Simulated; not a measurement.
Results of a calculation; reference values are marked as such.
All-electron atom: Am in [Rn] 5f7 7s2. Level of theory: scalar-relativistic Kohn-Sham, LB94 model potential, spin-polarised, spherical densities, finite nucleus; open shells are filled with parallel spins first (spin-orbit coupling, left out, can overturn this in heavy ions); Fermi nuclear charge, rms radius 5.9048 fm (a radial shooting solver on a logarithmic mesh with Libxc functionals).

Normalised radial functions P(r) = r R(r), r in bohr:

r,6p up,5f down
0.0008552,0.0019,0.0000
0.001382,0.0041,0.0000
0.002233,0.0088,0.0000
0.003609,0.0184,0.0000
0.005833,0.0374,0.0000
0.009427,0.0716,0.0001
0.01523,0.1222,0.0007
0.02462,0.1661,0.0036
0.03979,0.1298,0.0170
0.0643,-0.0612,0.0673
0.1047,-0.2313,0.2083
0.1693,0.0460,0.4208
0.2736,0.3117,0.4187
0.4421,-0.2727,-0.1261
0.7145,-0.2951,-0.8073
1.155,0.6807,-0.8795
1.866,0.8018,-0.5162
3.016,0.2679,-0.2021
4.873,0.0260,-0.0529
7.876,0.0005,-0.0078
12.73,0.0000,-0.0004

6p up: eigenvalue -28.646 eV, 4 radial nodes at r = 0.0569, 0.161, 0.370, 0.833 bohr, <r> = 1.72 bohr, 90 % of the charge inside 2.50 bohr. 5f down (empty): eigenvalue -6.350 eV, 1 radial node at r = 0.407 bohr, <r> = 1.32 bohr, 90 % of the charge inside 2.18 bohr.

Timing: the calculation behind this took 5.4 s (wall time) on one thread (processor not recorded).
